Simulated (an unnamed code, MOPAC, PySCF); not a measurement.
Constitutional and geometric isomers with formula H6OSi3. Isolated molecules, 0 K electronic values unless said otherwise. One relaxed conformer stands for each flexible species; it need not be the lowest. Strings in code marks are SMILES.

Quantity: electronic energy of isomers of H6OSi3 relative to `O1[SiH2][SiH2][SiH2]1`, in eV. The restricted reference of `O/[SiH]=[SiH]\[SiH3]` and `O[SiH2][SiH]=[SiH2]` is unstable towards unrestricted orbitals. Semi-empirical values (MOPAC) are differences of heats of formation.

Level 1: frozen-core CCSD(T)/cc-pVTZ // r2SCAN-D4/def2-TZVP (unnamed code)
Level 2: B3LYP/6-311+G** // r2SCAN-D4/def2-TZVP (PySCF)
Level 3: AM1 // r2SCAN-D4/def2-TZVP (MOPAC)
Level 4: PM3 // r2SCAN-D4/def2-TZVP (MOPAC)

```csv
species,level 1,level 2,level 3,level 4
`O=[SiH][SiH2][SiH3]` (O–Si–Si–Si torsion 8°),1.86,1.57,1.48,2.22
"`O[SiH2][SiH]=[SiH2]` (H–O–Si–Si torsion 169°, O–Si–Si–Si torsion -23°)",1.94,1.78,1.45,2.52
`O/[SiH]=[SiH]\[SiH3]` (H–O–Si–Si torsion 156°),1.95,1.75,1.75,2.20
`O[SiH]1[SiH2][SiH2]1` (H–O–Si–Si torsion 43°),1.63,1.48,0.80,1.37
`[SiH3][Si@@H]1O[SiH2]1`,1.20,1.09,1.39,1.51
```
